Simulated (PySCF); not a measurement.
Several molecules and their computed UV-vis stick spectra, shuffled. Theory: TDDFT PBE0/def2-SVPD, vertical, gas phase, core orbitals frozen in the response in PySCF. Geometries: PBE0-D3(BJ)/def2-SVP; one conformer of each isolated species. Triplets are in the Tamm–Dancoff approximation. Atoms past krypton carry core potentials; spin–orbit coupling is left out.

A. `CN(C)C#N`
B. `Fc1ncsn1`
C. `C[N+](C)([AlH3-])CC(F)F`
D. `[CH3][Ru+]1234(<-[C-]#[O+])(<-[C-]#[O+])<-[cH]5[cH]->1[cH]->2[cH-]->3[cH]->45`
E. `[H]/N=C\CC=C`

Lowest singlet levels (six at most, fewer where fewer were computed) with oscillator strengths:

1. 240 nm (f 0.010); 190 nm (f 0.092); 184 nm (f 0.087); 170 nm (f 0.009); 166 nm (f 0.105); 163 nm (f 0.090); T1 4.18 eV
2. 208 nm (f 0.000); 202 nm (f 0.027); 172 nm (f 0.005); 165 nm (f 0.001); 163 nm (f 0.059); 156 nm (f 0.024); T1 5.56 eV
3. 187 nm (f 0.010); 186 nm (f 0.016); 175 nm (f 0.053); 174 nm (f 0.042); 166 nm (f 0.001); 161 nm (f 0.041); T1 6.17 eV
4. 285 nm (f 0.000); 280 nm (f 0.005); 264 nm (f 0.002); 260 nm (f 0.027); 239 nm (f 0.001); 236 nm (f 0.003); T1 3.92 eV
5. 231 nm (f 0.001); 216 nm (f 0.088); 209 nm (f 0.001); 194 nm (f 0.001); 181 nm (f 0.048); 180 nm (f 0.016); T1 4.00 eV

Question: Which spectrum belongs to which structure?

Answer: 1 = E, 2 = A, 3 = C, 4 = D, 5 = B.
- A: S1 at 5.96 eV, HOMO→LUMO+1 (86%), HOMO→LUMO+3 (12%); Löwdin shares by element: HOMO nitrogen 66%, carbon 18% or more (atoms not listed hold the other 15%); LUMO carbon 56%, hydrogen 7% or more (atoms not listed hold the other 36%); HOMO -7.07 and LUMO 0.29 eV; point group Cs, 1 of its 6 listed states under f = 0.0005.
- B: S1 at 5.36 eV, HOMO-1→LUMO (100%); Löwdin shares by element: HOMO sulfur 37%, carbon 29%, nitrogen 17% or more (atoms not listed hold the other 17%); LUMO carbon 32% or more, nitrogen 32%, sulfur 24%; HOMO -8.30 and LUMO -1.81 eV; point group Cs.
- C: S1 at 6.65 eV, HOMO→LUMO (69%), HOMO→LUMO+1 (21%); Löwdin shares by element: HOMO hydrogen 56% or more, aluminium 36%; LUMO carbon 28% or more, aluminium 17% (atoms not listed hold the other 55%); HOMO -7.64 and LUMO 0.13 eV.
- D: S1 at 4.35 eV, HOMO→LUMO (83%), HOMO-1→LUMO+1 (10%); for S1 the Löwdin share of ruthenium is 37% in HOMO and 27% in LUMO; HOMO -6.79 and LUMO -0.76 eV.
- E: S1 at 5.18 eV, HOMO→LUMO (76%), HOMO→LUMO+1 (11%), HOMO-1→LUMO (10%); Löwdin shares by element: HOMO nitrogen 40%, carbon 37% or more (atoms not listed hold the other 23%); LUMO carbon 55% or more, nitrogen 21% (atoms not listed hold the other 24%); HOMO -7.47 and LUMO -0.65 eV.

Run times: 5 timed runs behind this (TDDFT PBE0/def2-SVPD; inputs of 7 to 20 atoms) took 27 s to 7.6 min of wall time each (median 63 s), on one thread of various Arm Neoverse and Intel Xeon processors (where recorded). Some hosts were shared with other jobs, which can slow a run.
